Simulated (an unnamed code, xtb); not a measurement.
## Relative energy of two structures of CH4AlGeIn

Structure I: a singlet given by its coordinates. Structure II: a singlet given by its coordinates. Both are isolated molecules in the gas phase, relaxed with r2SCAN-D4/def2-SVP.

I (Å):

```xyz
8

C    -2.4627   -1.5188   -2.0439
Al   -1.0285   -1.5364   -0.7243
Ge   -1.4094   -3.2622   -2.3755
In    1.0919   -3.8126   -1.3202
H    -3.5223   -1.6767   -1.7894
H    -2.3671   -0.8531   -2.9150
H    -0.5938   -0.8359    0.6295
H    -1.4250   -3.4522   -0.6527
```

Close contacts (Å): C1–Al2 1.95, C1–Ge3 2.06, Al2–Ge3 2.42, Al2–In4 3.17, Ge3–In4 2.77, C1–H5 1.10, C1–H6 1.10, Al2–H7 1.59, Al2–H8 1.96, Ge3–H8 1.73.

II (Å):

```xyz
8

C    -1.1737   -1.1235   -1.0286
Al   -2.1135   -2.5555   -1.9833
Ge   -1.8734   -1.8245    0.5785
In    0.8187   -2.0634   -1.9828
H    -3.4574   -2.5847   -2.8229
H    -2.3743   -3.2421   -0.3494
H    -0.9172   -0.0548   -1.0115
H    -0.8622   -3.5108   -2.5190
```

Close contacts (Å): C1–Al2 1.96, C1–Ge3 1.89, C1–In4 2.40, Al2–Ge3 2.67, Al2–In4 2.97, C1–H7 1.10, Al2–H5 1.58, Al2–H6 1.79, Al2–H8 1.66, Ge3–H6 1.77, In4–H8 2.28.

Task: Which of the two would you expect CCSD(T)/def2-SVP + ΔMP2/def2-TZVPP electronic energies to favour?

Result: Structure II; the calculation gives E(II) − E(I) = −7.0 kcal/mol.

How the difference moves with the method:

| level | geometry | E(II) − E(I) (kcal/mol) | departure from the last row (kcal/mol) | job, with rough time for the two |
| --- | --- | --- | --- | --- |
| r2SCAN-D4/def2-SVP | r2SCAN-D4/def2-SVP | −5.5 | +1.4 | optimisation, 2.4 min |
| HF/def2-SVP | r2SCAN-D4/def2-SVP | −12.1 | −5.1 | part of the CCSD(T) run |
| MP2/def2-SVP | r2SCAN-D4/def2-SVP | −8.9 | −1.9 | part of the CCSD(T) run |
| CCSD(T)/def2-SVP | r2SCAN-D4/def2-SVP | −9.0 | −2.0 | single point |
| CCSD(T)/def2-SVP + ΔMP2/def2-TZVPP | r2SCAN-D4/def2-SVP | −7.0 |  | single point, 46 s |

None of the levels shown reverses the order. The largest departure from CCSD(T)/def2-SVP + ΔMP2/def2-TZVPP is that of HF/def2-SVP, 5.1 kcal/mol. Levels run at GFN2-xTB geometries aren't shown. The last row adds to CCSD(T) the change of the MP2 difference between the two basis sets, here +2.0 kcal/mol.

With harmonic frequencies from r2SCAN-D4/def2-SVP (ideal gas, rigid rotor, one conformer each, 298.15 K, 1 atm): on the last row, ΔE + ΔZPE = −8.5, ΔH = −8.8, ΔG = −8.0 kcal/mol.

The correlated steps freeze 19 core orbitals; the filled d shell of Ge and In is correlated, in a basis made for valence electrons. Atoms past krypton carry core potentials in the def2 sets and no spin–orbit term is included. Codes used: unnamed code; the last row on 2 threads of Arm Neoverse V1 on a shared host.

Timing: 14 timed runs behind this (inputs of 8 atoms), on 2 threads of Arm Neoverse V1. The machines were shared with other jobs. The unnamed code was a development build.
